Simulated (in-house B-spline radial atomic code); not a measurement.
Orbital energies and mean radii along the 89-electron series, configuration 1s2 2s2 2p6 3s2 3p6 3d10 4s2 4p6 4d10 4f14 5s2 5p6 5d10 5f5/2(6) 5f7/2(1) 6s2 6p1/2(2). The effective charge is n√(-2ε), a non-relativistic measure. Computed with an all-electron radial atomic-structure program (B-spline basis): Dirac-Hartree-Fock, jj configuration that fills j = l - 1/2 first, finite nuclei.

| ion | Z | energy of 6s1/2 (Eh) | mean radius of 6s1/2 (bohr) | energy of 5p1/2 (Eh) | mean radius of 5p1/2 (bohr) | effective charge of 6s1/2 |
| --- | --- | --- | --- | --- | --- | --- |
| Cf9+ | 98 | -6.8162 | 1.22 | -18.154 | 0.61282 | 22.153 |
| Es10+ | 99 | ? | ? | ? | ? | ? |
| Fm11+ | 100 | ? | ? | ? | ? | ? |
| Md12+ | 101 | -9.5391 | 1.1086 | -22.907 | 0.57375 | 26.207 |
| No13+ | 102 | -10.532 | 1.0759 | -24.628 | 0.56154 | 27.537 |

Q: Fill in the row of Es10+.

A: energy of 6s1/2 (Eh): -7.6807; mean radius of 6s1/2 (bohr): 1.1804; energy of 5p1/2 (Eh): -19.67; mean radius of 5p1/2 (bohr): 0.59937; effective charge of 6s1/2: 23.516.

Q: Fill in the row of Fm11+.

A: energy of 6s1/2 (Eh): -8.5885; mean radius of 6s1/2 (bohr): 1.1434; energy of 5p1/2 (Eh): -21.254; mean radius of 5p1/2 (bohr): 0.58635; effective charge of 6s1/2: 24.867.

Q: How does the screening of 6s1/2 change?

A: Z less the effective charge goes from 75.85 at Z = 98 to 74.46 at Z = 102.

Time and hardware: 5 timed runs behind this took 1.5 to 1.8 s of wall time each (median 1.7 s), on one thread (processor not recorded).
